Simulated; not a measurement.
Values are calculated unless marked as measured or tabulated.
Valence configurations of Pu IV (all share [Rn]). Level of theory: scalar-relativistic Kohn-Sham, PBE, spin-polarised, spherical densities, point nucleus; open shells are filled with parallel spins first (spin-orbit coupling, left out, can overturn this in heavy ions) (a radial shooting solver on a logarithmic mesh with Libxc functionals). Order these by energy: 5f3 6d2; 5f3.5 6d1.5; 5f2 7s1 7p2; 5f3 7s2; 5f5; 5f2 6d1 7p2; 5f3.5 6d0.5 7s1; 5f4 6d1; 5f2.5 6d2.5; 5f4.5 7p0.5.

Answer. From the lowest, in eV above it: 5f5 0.000; 5f4.5 7p0.5 6.987; 5f4 6d1 7.381; 5f3.5 6d1.5 11.902; 5f3.5 6d0.5 7s1 13.256; 5f3 6d2 17.000; 5f3 7s2 21.680; 5f2.5 6d2.5 22.691; 5f2 6d1 7p2 49.442; 5f2 7s1 7p2 52.698. NIST lists [Rn] 5f5 as the ground configuration; this level of theory agrees among the configurations tried. The energies are those of spherical high-spin densities, not of single terms.

Time and hardware: 10 timed runs behind this took 0.39 to 0.42 s of wall time each (median 0.4 s), on one thread (processor not recorded).
